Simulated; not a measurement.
Values are calculated unless marked as measured or tabulated.
Problem. Species: neutral radon. Configuration: [Hg] 6p5 5f1 (not the ground configuration). Code: a radial shooting solver on a logarithmic mesh with Libxc functionals. Model: scalar-relativistic Kohn-Sham, SCAN, spin-polarised, spherical densities, finite nucleus; open shells are filled with parallel spins first (spin-orbit coupling, left out, can overturn this in heavy ions); meta-GGA in the generalised Kohn-Sham scheme; Fermi nuclear charge, rms radius 5.6915 fm. Some entries of the table are withheld. Estimate them.

orbital  occ.  eigenvalue (Ry)  <r> (bohr)  <r^2> (bohr^2)
1s up       1        -7252.298     0.01504       0.0003153
1s down     1        -7252.296     0.01504       0.0003153
2s up       1        -1323.535     0.06323        0.004749
2s down     1        -1323.534     0.06323        0.004749
2p up       3        -1122.435     0.05799        0.004118
2p down     3        -1122.433     0.05799        0.004118
3s up       1        -326.1032      0.1630         0.03043
3s down     1        -326.1020      0.1630         0.03043
3p up       3        -268.9574      0.1659         0.03194
3p down     3        -268.9560      0.1659         0.03194
3d up       5        -213.9850      0.1507         0.02655
3d down     5        -213.9834      0.1507         0.02655
4s up       1        -78.72500      0.3565          0.1433
4s down     1        -78.72332      0.3565          0.1433
4p up       3        -59.93510      0.3812          0.1650
4p down     3        -59.93363      0.3812          0.1650
4d up       5        -39.18206      0.3986          0.1831
4d down     5        -39.17993      0.3986          0.1831
4f up       7        -16.65229      0.4072          0.1964
4f down     7        -16.64919      0.4072          0.1964
5s up       1        -15.62493      0.7703          0.6634
5s down     1        -15.62357      0.7706          0.6639
5p down     3        -10.15365         (1)          0.8518
5p up       3        -10.15280         (2)          0.8520
5d up       5         -4.03323       1.076           1.328
5d down     5         -4.02728       1.073           1.319
6s up       1         -2.21394       1.855           3.862
6s down     1         -2.14204       1.845           3.824
6p up       3         -1.10523       2.329           6.124
6p down     2         -1.03534       2.348           6.242
5f up       1         -0.03107       17.83           347.5

Solution. 
(1) 5p down <r> (bohr): 0.8706
(2) 5p up <r> (bohr): 0.8706

Cost: the calculation behind this needed 2.3 s of wall time on one thread (processor not recorded).
